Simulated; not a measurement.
Task: Ionisation ladder of fermium, from Fm44+ to Fm65+. Each ion is in the ground configuration listed by NIST, and IE = E(next ion) - E(this ion). Calculated with a radial shooting solver on a logarithmic mesh with Libxc functionals: non-relativistic Kohn-Sham, TPSS, spin-polarised, spherical densities, point nucleus; open shells are filled with parallel spins first (spin-orbit coupling, left out, can overturn this in heavy ions); meta-GGA in the generalised Kohn-Sham scheme; relativity is left out, which matters for an element this heavy.

| species | configuration | IE, Delta-SCF (eV) | <r> HOMO (bohr) |
|---|---|---|---|
| Fm44+ | [Kr] 4d10 4f10 | 2247.5 | 0.279 |
| Fm45+ | [Kr] 4d10 4f9 | 2325.6 | 0.277 |
| Fm46+ | [Kr] 4d10 4f8 | ? | 0.275 |
| Fm47+ | [Kr] 4d10 4f7 | ? | 0.272 |
| Fm48+ | [Kr] 4d10 4f6 | 2587.1 | 0.270 |
| Fm49+ | [Kr] 4d10 4f5 | 2669.8 | 0.268 |
| Fm50+ | [Kr] 4d10 4f4 | 2753.4 | 0.266 |
| Fm51+ | [Kr] 4d10 4f3 | 2837.8 | 0.264 |
| Fm52+ | [Kr] 4d10 4f2 | 2923.0 | 0.262 |
| Fm53+ | [Kr] 4d10 4f1 | ? | 0.260 |
| Fm54+ | [Kr] 4d10 | 3415.9 | 0.286 |
| Fm55+ | [Kr] 4d9 | 3494.2 | 0.285 |
| Fm56+ | [Kr] 4d8 | 3572.8 | 0.284 |
| Fm57+ | [Kr] 4d7 | 3651.6 | 0.282 |
| Fm58+ | [Kr] 4d6 | 3730.5 | 0.281 |
| Fm59+ | [Kr] 4d5 | 3831.8 | 0.279 |
| Fm60+ | [Kr] 4d4 | 3913.1 | 0.278 |
| Fm61+ | [Kr] 4d3 | 3994.7 | 0.277 |
| Fm62+ | [Kr] 4d2 | ? | 0.276 |
| Fm63+ | [Kr] 4d1 | 4158.4 | 0.274 |
| Fm64+ | [Kr] | 4476.0 | 0.287 |
| Fm65+ | [Ar] 3d10 4s2 4p5 | 4552.5 | 0.286 |

Estimate the withheld Delta-SCF values.

Result: Fm46+: 2404.4 eV (NIST 2300); Fm47+: 2505.2 eV (NIST 2390); Fm53+: 3008.9 eV (NIST 2950); Fm62+: 4076.5 eV (NIST 4160).

Cost: 23 timed runs behind this took 0.13 to 0.18 s of wall time each (median 0.16 s), on one thread (processor not recorded).
